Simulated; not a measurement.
A nudged elastic band was laid between two geometries of CH7NO3Si (13 atoms, charge 0, multiplicity 1).

Method: RKS PBE-D4/def2-SVP.

```yaml
movable_images: 5
climbing_image: yes
spring: 5.0 eV/Å²
optimiser: quadratic models (default)
start_path: through a guess of the saddle point
force_threshold: 0.05 eV/Å
iteration_limit: 60
end_points: relaxed
```

Initial state:

```xyz
13
Properties=species:S:1:pos:R:3
N 0.547 -2.103 -0.849
Si 0.105 -1.077 0.491
C -0.143 0.810 0.108
O -1.185 0.925 -0.827
O 1.052 1.359 -0.390
O -0.428 1.553 1.292
H 1.477 -1.951 -1.251
H -0.136 -2.178 -1.609
H 1.196 -1.152 1.520
H -1.199 -1.579 1.055
H -1.122 1.833 -1.197
H 1.222 2.149 0.165
H -1.364 1.377 1.507
```

Final state:

```xyz
13
Properties=species:S:1:pos:R:3
N 0.558 -1.744 -0.490
Si 0.671 -0.630 1.209
C -0.101 0.895 0.167
O -0.909 0.428 -0.908
O 0.875 1.701 -0.453
O -0.846 1.747 1.017
H 1.462 -1.819 -0.976
H -0.101 -1.176 -1.077
H 0.188 -2.693 -0.352
H -0.741 -1.151 1.595
H -1.034 1.197 -1.506
H 1.441 2.048 0.264
H -1.442 1.163 1.525
```

(1) Which bonds break or form, and what moves?

(2) Give the energies along the band, and the barrier.

(3) What is the geometry of the highest image?

## Answers

(1) Bonds broken: Si2–H9. Bonds formed: N1–H9.

(2) It converged. The highest image is number 3 of 0 to 6, 61.6 kcal/mol above the first end and 39.0 kcal/mol above the last; the last end lies 22.7 kcal/mol above the first. Neighbouring images differ by up to 1.7 eV, so the band resolves the path poorly. A vibrational analysis at the climbing image gives one clearly imaginary mode, 1342i cm⁻¹: a first-order saddle point. The orbitals stay closed-shell, which can raise the energy where a bond breaks towards radicals; this wasn't checked here.

```csv
image,path coordinate (Å),energy (kcal/mol),Si2–H9 (Å),N1–H9 (Å)
0,0.00,0.0,1.50,2.63
1,0.76,0.7,1.50,2.57
2,1.52,22.4,1.50,2.08
3,2.28,61.6,1.65,1.40
4,3.37,27.9,2.48,1.03
5,4.46,23.5,2.65,1.03
6,5.55,22.7,2.63,1.03
```

(3) 
```xyz
13
Properties=species:S:1:pos:R:3
N 0.574 -1.934 -0.674
Si 0.209 -0.829 0.828
C -0.182 0.974 0.145
O -1.040 0.826 -0.940
O 0.974 1.623 -0.323
O -0.718 1.816 1.161
H 1.332 -1.571 -1.264
H -0.123 -2.447 -1.238
H 1.237 -2.091 0.549
H -1.145 -1.385 1.236
H -1.032 1.694 -1.404
H 1.477 1.900 0.468
H -1.541 1.389 1.470
```

Time of the run: 3.2 min on 2 threads of Arm Neoverse V1 (shared host), peak memory 0.17 GiB.
